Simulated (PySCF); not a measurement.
Static polarisabilities and like-pair C6 coefficients by linear response at B3LYP/def2-SVPD (PySCF, frozen core in the response, non-relativistic, gas phase), PBE0-D3(BJ)/def2-SVP geometries, one conformer each; atomic units unless stated.

| label | species | α | C6 |
| --- | --- | --- | --- |
| P | `C=CNC(=O)COC` | 82.8 | 2737 |
| Q | `C(CCC(NC)=O)C` | 88.1 | 3383 |
| R | `CC(=O)NC(C)(C)C` | 86.4 | 3296 |
| S | `C(C#CC)C` | 63.4 | 1580 |

Question: Estimate the unlike-pair coefficients by the rule C6(AB) = 2·C6(AA)·C6(BB) / [C6(AA)·αB/αA + C6(BB)·αA/αB], and compare with the geometric mean.

Answer: 
```
pair  combination rule  geometric mean  ratio
  PQ              3040            3043  0.999
  PR              3000            3004  0.999
  PS              2079            2080  1.000
  QR              3339            3339  1.000
  QS              2309            2312  0.999
  RS              2278            2282  0.998
```

The rule is exact for one-pole polarisabilities and never exceeds the geometric mean; the two meet where both partners have the same effective excitation energy. These unlike-pair values are estimates, not computed integrals.

Timing: 4 timed runs behind this (TDDFT B3LYP/def2-SVPD; inputs of 13 to 21 atoms) took 44 s to 3.1 min of wall time each, on one thread of AMD EPYC (where recorded). Some hosts were shared, so the times are rough.
